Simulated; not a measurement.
Results at the PBE0-D4/def2-TZVP geometry: size of the dipole moment (ωB97M-V/def2-TZVPP) 2.04 D; HOMO energy (B3LYP/def2-TZVPP) -8.78 eV; HOMO energy (ωB97M-V/def2-TZVPP) -11.29 eV.

Each molecule was computed in one conformer, which needn't be the lowest.

Which molecule gave them?
A. `CSC(=N)BO`
B. `FC(F)(Cl)C[SiH3]`
C. `CB[S][GeH3]`
D. `F[C@@H]([SiH3])[C@@H](F)Cl`

B. The others give `CB[S][GeH3]`: 0.80, -7.59, -9.97; `CSC(=N)BO`: 2.25, -6.84, -9.18; `F[C@@H]([SiH3])[C@@H](F)Cl`: 2.80, -8.52, -11.03.

B3LYP here is the variant with VWN-RPA as its local correlation; programs differ in this.

Wall time of a run on species here: PBE0-D4/def2-TZVP vibrational analysis, 3.8 min. It ran on 4 threads of Intel Xeon Platinum 8375C. Shared host; development build.
